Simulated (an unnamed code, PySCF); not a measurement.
Spin gap between two states, R1 and P1; the higher of the two is an excited state, each structure at its B3LYP-D3(BJ)/def2-TZVP stationary point, reached from a drawn start (curvature not checked).
R1, C6H4 (SMILES C1=C=CC=CC=1) (charge 0, multiplicity 1):
```xyz
10

C      0.9780     0.2930     0.0000
C     -0.2353     0.9934     0.0000
C     -1.4825     0.3425     0.0000
C     -1.3088    -1.0255     0.0000
C     -0.2337    -1.6462     0.0000
C      1.0378    -1.1126     0.0000
H      1.9065     0.8515     0.0000
H     -0.2159     2.0768     0.0000
H     -2.4188     0.8814     0.0000
H      1.9728    -1.6541     0.0000
```
P1, C6H4 (SMILES C1=C=CC=CC=1) (charge 0, multiplicity 3, Z-matrix in Å and degrees):
```
C
H 1 1.0825
C 1 1.3877 2 120.15
H 3 1.0825 1 120.15 2 0.00
C 1 1.4011 2 119.47 3 180.00
C 5 1.3717 1 118.60 2 180.00
H 5 1.0844 6 120.73 1 180.00
C 6 1.3917 5 121.01 7 180.00
C 8 1.3717 6 121.01 5 0.00
H 9 1.0844 8 120.73 6 180.00
```

P less R. No zero-point or thermal terms; singlets are restricted closed shells; open shells are unrestricted.

Programs: the unnamed code with Gaussian orbitals; PySCF for the D3/D4 terms. All values are computed, each at the level named.

### Question
One of these levels gives 1.103 eV for the spin gap. Name it.
(A) HF/cc-pVDZ
(B) HF/cc-pVTZ
(C) B3LYP-D3(BJ)/def2-TZVPP
(D) r2SCAN-D4/def2-TZVPP

### Answer
D, r2SCAN-D4/def2-TZVPP. The others give -0.322 (HF/cc-pVDZ), -0.247 (HF/cc-pVTZ), 1.384 (B3LYP-D3(BJ)/def2-TZVPP)

Doubts at one or more of the structures used: a spin-contaminated determinant (HF/cc-pVDZ, HF/cc-pVTZ).
